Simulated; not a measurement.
The numbers below are computed, except where a source is named.
Kinetic energies: the exact non-interacting value of the Kohn-Sham orbitals and orbital-free approximations, as 100 (|E| - |E exact|)/|E exact|, negative where the magnitude is too small. Species: P [Ne] 3s2 3p3; Ba [Xe] 6s2; Re2+ [Xe] 4f14 5d5. Code: a radial shooting solver on a logarithmic mesh with Libxc functionals. Model: non-relativistic Kohn-Sham, LDA (Slater exchange, Perdew-Wang correlation), spin-polarised, spherical densities, point nucleus. Every spin shell is full or empty, so the densities are truly spherical. Functionals are evaluated on that one density, not self-consistently.

functional             P       Ba     Re2+
exact (hartree)  339.244  7876.22  15773.9
Thomas-Fermi       -7.39    -5.16    -4.75
TF + vW/9          -0.52    -0.71    -0.73
TF + vW/5          +4.97    +2.85    +2.49
LC94               +0.16    +0.03    -0.02
revAPBEK           +0.66    +0.24    +0.15
LKT               +31.24   +18.31   +16.27
PG1               +25.34   +14.35   +12.68
DePristo-Kress     +0.05    -0.15    -0.23

Time and hardware: 3 timed runs behind this needed 0.08 to 0.2 s of wall time each, on one thread (processor not recorded).
